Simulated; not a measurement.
The fermium ion Fm2+ inside a hard spherical wall (all orbitals vanish at R), configuration held at [Rn] 5f12 and not refilled when levels cross. Calculated with a radial shooting solver on a logarithmic mesh with Libxc functionals: scalar-relativistic Kohn-Sham, LDA (Slater exchange, VWN5 correlation), spin-polarised, spherical densities, point nucleus; open shells are filled with parallel spins first (spin-orbit coupling, left out, can overturn this in heavy ions). Eigenvalues in eV for spin up, with the zero of energy where the potential of the charges vanishes at infinity; a dash marks a level that is unbound or too diffuse for the functional's potential to be trusted. A positive occupied level is held by the wall or, in an anion where self-interaction has pushed it up, behind a barrier. The pressure on the wall is -dE/dV.

| R (bohr) | E (hartree) | kinetic (hartree) | e(5d) | e(6s) | e(6p) | e(5f) | e(7s, empty) | e(6d, empty) | pressure (GPa) |
|---|---|---|---|---|---|---|---|---|---|
| free | -34716.1961 | 42651.594 | -151.84 | -75.762 | -40.303 | -20.463 | -15.953 | -13.378 | 0 |
| 20 | -34716.1961 | 42651.594 | -151.84 | -75.762 | -40.303 | -20.463 | -15.953 | -13.378 | < 0.0001 |
| 15 | -34716.1961 | 42651.594 | -151.84 | -75.762 | -40.303 | -20.463 | -15.953 | -13.378 | < 0.0001 |
| 8 | -34716.1961 | 42651.594 | -151.84 | -75.762 | -40.303 | -20.462 | -15.936 | -13.368 | 0.000499 |
| 6 | -34716.1956 | 42651.600 | -151.81 | -75.736 | -40.281 | -20.434 | -15.575 | -13.193 | 0.0733 |
| 3 | -34715.4928 | 42656.371 | -144.05 | -69.538 | -33.654 | -13.245 | 13.749 | 0.868 | 474 |
| 2.5 | -34713.5547 | 42667.053 | -132.96 | -60.383 | -22.214 | -2.729 | 52.001 | 19.623 | 2670 |
| 2 | -34705.4508 | 42705.121 | -106.38 | -34.047 | 12.938 | 24.131 | 152.98 | 71.351 | 18400 |
| 1.5 | -34664.3177 | 42872.480 | -35.417 | 67.626 | 147.08 | 104.12 | 466.74 | 244.96 | 185000 |

Run times: 9 timed runs behind this took 0.31 to 0.4 s of wall time each (median 0.38 s), on one thread of Arm Neoverse V2. The hosts were shared with other jobs.
